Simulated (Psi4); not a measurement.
sodium chloride (ClNa), singlet, geometry from GFN2-xTB (such geometries of metal compounds can be far from the true shape).

Input for Psi4:
```
memory 2 GB

molecule mol {
0 1
  Na   -0.000000   -0.000000   -1.363281
  Cl    0.000000    0.000000    0.882123
}

set basis 6-311g**
set reference rks

energy('tpssh')
print_variables()
```

What does this run give for the nuclear repulsion energy, total energy, number of basis functions, dipole moment?


The nuclear repulsion energy is 44.0705 Eh, the total energy is -622.586193 Ha and the number of basis functions is 52. The dipole moment is 8.61 D.
